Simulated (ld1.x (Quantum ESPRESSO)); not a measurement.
## Pseudopotential generation for Be (Z = 4): PAW, revPBE, scalar-relativistic.

ld1.x (Quantum ESPRESSO) 7.5 input, shortened:

```
&input
   title='Be', zed=4., rel=1, dft='REVPBE', iswitch=3,
   config='[He] 2s1.75 2p0.25'
 /
 &inputp
   pseudotype=3, lpaw=.true., tm=.true., lloc=-2, rcloc=2.75,
   nlcc=.false.,
   which_augfun='BESSEL', rmatch_augfun=2.00
 /
4
2S  1  0   1.75   0.00  1.90  2.10  0.0
2S  1  0   0.00   0.40  1.90  2.10  0.0
2P  2  1   0.25   0.00  2.65  3.10  0.0
2P  2  1   0.00   0.60  2.65  3.10  0.0
 &test
   configts(1)='2s1.75 2p0.25'
 /
```

**Question.** Is the overlap operator S = 1 + Σ q|β⟩⟨β| positive definite (Bessel basis up to 400 Ry)?

**Answer.** No: its lowest eigenvalue is -0.194, in the s channel, so the generalised eigenproblem breaks down once the basis is large enough.

Its largest configuration-test error is -3.0 meV (2s1 2p0). Test run stopped at test 4 of 6 (negative rho).

The ghost test of this file was not conclusive. Its overlap operator is not positive definite in a basis up to 400 Ry (lowest eigenvalue s -0.19), so the file is unfit for use: the generalised eigenproblem breaks down once the basis is large enough, and its test numbers describe a broken file.

Cost: the calculation behind this took 0.84 s of wall time on one thread (processor not recorded).
